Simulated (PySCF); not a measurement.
One elementary step

Start structure (C$_{2}$H$_{9}$NSi, closed shell), relaxed at PBE0-D4/def2-TZVP:

```xyz
13
angstrom
Si 0.4171 -0.2135 -0.2020
N 1.5136 0.9599 0.4299
H 1.2586 -1.1960 -0.9449
C -0.5645 -1.1598 1.0840
C -0.7615 0.6613 -1.3565
H 1.1623 1.8045 0.8527
H 2.3614 0.6626 0.8850
H -1.2107 -0.4900 1.6587
H -1.2005 -1.9156 0.6136
H 0.0975 -1.6712 1.7875
H -1.3461 1.4141 -0.8189
H -0.2210 1.1645 -2.1608
H -1.4670 -0.0437 -1.8038
```

The step: C₂H₉NSi (C[SiH](C)N) → C₂H₆Si (C[Si]C) + NH₃ (still joined by a long Si–N bond); bonds formed: N2–H3; bonds broken: Si1–H3; bonds weakened to dative contacts: Si1–N2. PySCF 2.14 with density fitting (its default auxiliary sets; JK sets also for MP2 and CCSD(T)); basis: def2-TZVPP and def2-QZVPP; cores frozen in the correlated methods. Extrapolation: Hartree–Fock as exp(−7.88 √X), correlation as X^−2.97. Energies below are by CCSD(T) at an estimated basis limit (MP2 extrapolated from triple and quadruple zeta, plus CCSD(T) − MP2 in triple zeta).

What are the electronic barrier and the energy of the step, from the start structure to the end structure? (To be estimated.)

By the calculation: Barrier 76.66 kcal/mol; step energy 44.40 kcal/mol (uphill); reverse barrier, their difference, 32.26 kcal/mol. Barrier and step energy count from the start structure, the reverse barrier from the end structure.

The saddle point: One imaginary mode of 1534i cm⁻¹.
```csv
pair,start (Å),saddle (Å),end (Å)
N2–H3,2.57,1.34,1.01
Si1–N2,1.73,1.90,2.03
Si1–H3,1.49,1.64,2.56
```

Zero-point energy (harmonic, PBE0-D4): ZPE is 67.71 kcal/mol at the start and 65.74 kcal/mol at the saddle, so the barrier goes from 76.66 to 74.69 kcal/mol.

First-order rate constant out of the start structure at 698 K by transition-state theory, with harmonic vibrational free energies alone and no tunnelling: ΔA‡ = 75.23 kcal/mol, so k = (kB T/h) exp(−ΔA‡/kB T) ≈ 10^-10 s⁻¹ (an order of magnitude at best: rotation, the number of equivalent paths and anharmonicity are left out).

The T1 diagnostic stays at or below 0.012. The restricted Hartree–Fock reference is unstable towards an unrestricted one at one or more of these structures.

Losses and insertions of silylenes and their heavier kin drive the gas-phase chemistry of silicon and germanium vapour deposition.

For scale, one of the runs: CCSD(T)/def2-TZVPP, 261 basis functions, launched by `OMP_NUM_THREADS=4 python run.py`. Hardware: 4 CPU threads of an Arm Neoverse V2, shared host. Wall time 21 min; peak host memory 5.9 GiB.
